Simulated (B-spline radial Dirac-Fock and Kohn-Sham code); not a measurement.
## Ds⁷⁰⁺: scattering cross sections and density moments

System: Ds⁷⁰⁺, configuration 1s2 2s2 2p6 3s2 3p6 3d10 4s2 4p6 4d4 (predicted ground configuration).

Calculated with a radial finite-basis atomic code, using relativistic Hartree-Fock (Dirac-Fock) wave functions, averaged over the configuration.

| Property | Result |
| --- | --- |
| Sum of ⟨r⟩ | 5.173 bohr |
| Sum of ⟨r²⟩ | 1.037 bohr² |
| Sum of ⟨1/r⟩ | 958.54 per bohr |
| Langevin diamagnetic susceptibility | -0.821 × 10⁻⁶ cm³/mol |
| Lamb shielding (α²/3)Σ⟨1/r⟩ | 17010 ppm |

Coherent scattering is the Thomson cross section weighted by f₀², without anomalous dispersion; incoherent scattering is Klein-Nishina weighted by S. The Lamb formula is the non-relativistic shielding expression. Electron correlation is left out. A dash stands where the photon energy is too low for the impulse approximation behind that column.

| hν (keV) | coherent (b) | incoherent (b) | incoherent per electron (b) |
| --- | --- | --- | --- |
| 1 | 1063 | – | – |
| 5 | 1032 | – | – |
| 8.0478 | 984.8 | – | – |
| 10 | 946.2 | – | – |
| 20 | 710.4 | – | – |
| 30 | 512.0 | 5.885 | 0.147 |
| 50 | 295.2 | 8.886 | 0.222 |
| 500 | 7.680 | 10.57 | 0.264 |

Incoherent scattering overtakes coherent scattering between 50 and 500 keV.
